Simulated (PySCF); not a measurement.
**Peak assignment**

Geometry:
```json
{"atom": "C1", "x (Å)": "3.915", "y (Å)": "0.503", "z (Å)": "-0.398"}
{"atom": "C2", "x (Å)": "2.792", "y (Å)": "0.323", "z (Å)": "-1.088"}
{"atom": "N3", "x (Å)": "1.588", "y (Å)": "0.190", "z (Å)": "-0.444"}
{"atom": "C4", "x (Å)": "0.525", "y (Å)": "0.021", "z (Å)": "-1.123"}
{"atom": "C5", "x (Å)": "-0.727", "y (Å)": "-0.119", "z (Å)": "-0.504"}
{"atom": "C6", "x (Å)": "-1.837", "y (Å)": "-0.246", "z (Å)": "-0.046"}
{"atom": "C7", "x (Å)": "-3.098", "y (Å)": "-0.383", "z (Å)": "0.664"}
{"atom": "N8", "x (Å)": "-2.977", "y (Å)": "-0.302", "z (Å)": "2.113"}
{"atom": "H9", "x (Å)": "4.868", "y (Å)": "0.610", "z (Å)": "-0.884"}
{"atom": "H10", "x (Å)": "3.893", "y (Å)": "0.546", "z (Å)": "0.677"}
{"atom": "H11", "x (Å)": "2.800", "y (Å)": "0.278", "z (Å)": "-2.182"}
{"atom": "H12", "x (Å)": "0.514", "y (Å)": "-0.028", "z (Å)": "-2.225"}
{"atom": "H13", "x (Å)": "-3.783", "y (Å)": "0.406", "z (Å)": "0.334"}
{"atom": "H14", "x (Å)": "-3.548", "y (Å)": "-1.350", "z (Å)": "0.413"}
{"atom": "H15", "x (Å)": "-2.574", "y (Å)": "0.590", "z (Å)": "2.381"}
{"atom": "H16", "x (Å)": "-2.359", "y (Å)": "-1.031", "z (Å)": "2.454"}
```

Isolated molecule, a single conformation, equivalent nuclei averaged, relativity neglected. Shielding tensors at PBE0/pcSseg-1 (GIAO); GFN2-xTB geometry; PySCF 2.14.0 with density-fitted response routines.

Chemical shifts δ = σref − σ; $^{13}$C (186.93 ppm) and $^{1}$H (31.72 ppm) vs TMS, all at this level.

(1) Assign these signals to the numbered atoms. $^{13}$C{$^{1}$H} NMR (computed): δ 154.1 (CH), 146.4 (CH), 128.2 (CH2), 110.2 (C), 90.6 (C), 36.7 (CH2).

(2) Assign these signals to the numbered atoms. $^{1}$H NMR (400 MHz, computed): δ 7.53 (s, 1H), 7.13 (m, 1H), 6.08 (m, 1H), 5.51 (m, 1H), 3.81 (s, 2H), 1.00 (br s, 2H).

## Answers

(1) 
154.1 → C2, alkene CH: the olefinic region
146.4 → C4, C=N carbon
128.2 → C1, terminal =CH2 carbon: the olefinic region
110.2 → C6, alkyne carbon
90.6 → C5, alkyne carbon: the triple bond shields along its axis, which puts it between sp3 and sp2 carbons
36.7 → C7, propargylic sp3 CH2 bonded to N: the inductive effect lowers its shielding

(2) 
| δ (ppm) | atoms | environment | reason |
| --- | --- | --- | --- |
| 7.53 | H12 | hydrogen on a C=N carbon | – |
| 7.13 | H11 | hydrogen on an alkene CH | a vinylic proton, deshielded by the sp2 carbon and the C=C anisotropy |
| 6.08 | H10 | hydrogen on a terminal =CH2 carbon | attached to an sp2 carbon and in the plane of the double bond |
| 5.51 | H9 | hydrogen on a terminal =CH2 carbon | – |
| 3.81 | H13/H14 | hydrogen on a propargylic sp3 CH2 bonded to N | its carbon carries N, which withdraws density |
| 1.00 | H15/H16 | hydrogen on an amine nitrogen | exchangeable, gas-phase position |

OH/NH shifts are gas-phase values; hydrogen bonding in solution moves them, usually downfield. Shifts are as computed. Against solution values, carbons near 30 ppm lie about +3 ppm off and those near 130 ppm about +5 ppm. Of 1211 compounds with measured shifts, 218 miss one by over three times the rms of a fit or turn the order of signals round; such compounds aren't used in these exercises. Multiplicities follow the n + 1 count of equivalent neighbours, as no J values were calculated; m marks all less simple cases, F and P coupling included.

Run time: the PBE0/pcSseg-1 NMR shielding run behind this (16 atoms in its input) needed 22 s (wall time) on one thread of Arm Neoverse V1, with a peak memory of 0.87 GiB. The host was shared with other jobs, which can slow a run.
